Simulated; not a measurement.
Consider the ligand exchange at a Ga–N bond: `NC[NH][GaH][Cl]` + H–F → `[F][GaH][Cl]` + `NCN`.

Calculated with an electronic-structure code (gas phase, PBE0-D4/def2-TZVP geometries, no zero-point term in ΔE). CCSD(T)/CBS adds triple-zeta CCSD(T) − MP2 to the extrapolated MP2 energy (def2 sets, frozen cores). This one scheme is used for every species. Functionals use def2-TZVPP. B3LYP here is the variant with VWN-RPA as its local correlation; programs differ in this. For Ga outer-core shells are correlated without core-valence functions, which leaves a few kJ/mol of doubt a bond. Scalar relativity is left out up to krypton. Each species was taken in one conformer, which may not be the lowest.

```tsv
level	ΔE (kJ/mol)	difference from CCSD(T)/CBS
PBE0-D4	-33.3	-8.0
ωB97X-V	-42.1	-16.8
PBE	-40.6	-15.3
r2SCAN	-42.0	-16.7
B3LYP	-47.8	-22.5
HF/def2-TZVPP	-57.4	-32.1
CCSD(T)/def2-TZVPP	-30.5	-5.2
MP2/def2-QZVPP	-23.9	1.4
SCS-MP2/def2-QZVPP	-32.0	-6.7
HF/CBS(def2)	-59.4	-34.1
CCSD(T)/CBS	-25.3	0
```

Largest T1 diagnostic among the species: 0.013.

The D4 term adds +10.4 kJ/mol with B3LYP and +5.9 kJ/mol with PBE0; it sums over pairs of atoms, weighted by their polarisabilities, and B3LYP, whose exchange is more repulsive, gets the larger term. In def2-TZVPP, CCSD(T) changes the Hartree–Fock value by +26.9 kJ/mol (the triples alone add +3.3 kJ/mol) and MP2 changes it by +31.1 kJ/mol.

CCSD(T)/CBS has its own doubt, a few kJ/mol and more with outer-core shells, so smaller differences from it don't rank the levels.

Wall times of runs on species here (2 to 11 atoms): CCSD(T)/def2-QZVPP single point, 0.75 s on 2 threads; wB97X-V/def2-TZVPP single point (4 runs), 0.4 to 8.5 s each on 2 to 4 threads; MP2/def2-QZVPP single point (3 runs), 9 to 24 s each on 2 to 4 threads; PBE0-D4/def2-TZVP vibrational analysis (3 runs), 1.2 to 65 s each on 2 threads. They ran on Arm Neoverse V1 or Arm Neoverse V2 (where recorded). Some hosts were shared, so the times are rough. The program was a development build.
